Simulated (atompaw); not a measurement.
## Before and after: PAW (atompaw) potential for Ac (Z = 89)

atompaw 4.2.0.5 input, output lines left out:

```
Ac 89
LDA-PW scalarrelativistic loggrid 2001 logderivrange -3 5 201
7 7 6 4 0 0
7 0 1.5
7 1 0
6 2 1.5
0 0 0
c
c
c
c
c
c
v
c
c
c
c
v
v
c
c
c
v
c
3
3.00 2.95 2.15 2.70
y
0.1
n
n
y
0.95
n
y
-0.15
y
2.2
n
custom polynom vanderbiltortho sinc
bessel
3.00
3.00
2.60
2.90
3.00
3.00
3.00
3.00
```

Change: local potential bessel scheme, radius 2.86 bohr.

Cutoffs: the cutoffs (Ry, on a coarse ladder) from which the occupation-weighted sum of valence levels, in a spherical-Bessel basis at the reference potential, stays within 10 and 1 mRy of its value at 400 Ry; they do not see the model core or the augmentation charge, which bear on the density cutoff.

Question: What does the change do?

Answer: The potential gets neither clearly harder nor softer (10 Ry and 18 Ry → 10 Ry and 18 Ry); both files keep a bound ghost (s); the range in which the p phases agree widens (upper end 1.4 → at the end of the scan).

| quantity | base | changed |
| --- | --- | --- |
| cutoff, loose | 10 Ry | 10 Ry |
| cutoff, tight | 18 Ry | 18 Ry |
| bound ghosts | s | s |
| s: phases at 3.01 bohr within 0.05 rad from the reference energy up to (Ry; the scan ends near 5) | 4.2 | 4.4 |
| p: phases at 3.01 bohr within 0.05 rad from the reference energy up to (Ry; the scan ends near 5) | 1.4 | to the end of the scan |
| d: phases at 3.01 bohr within 0.05 rad from the reference energy up to (Ry; the scan ends near 5) | 3.6 | 3.7 |
| f: phases at 3.01 bohr within 0.05 rad from the reference energy up to (Ry; the scan ends near 5) | 5.0 | to the end of the scan |
| lowest overlap eigenvalue by channel | s 0.63, p 0.83, d 0.98, f 0.94 | s 0.63, p 0.80, d 0.98, f 0.93 |

 A true bound ghost makes a file unfit for plane-wave use even where its test errors are small: the radial tests pick states by their node count and pass the ghost by. The cutoffs see the waves, projectors and local potential, not the compensation charge or the core.

Timing: the atompaw run behind this took 8.8 s (wall time) on one thread (processor not recorded).
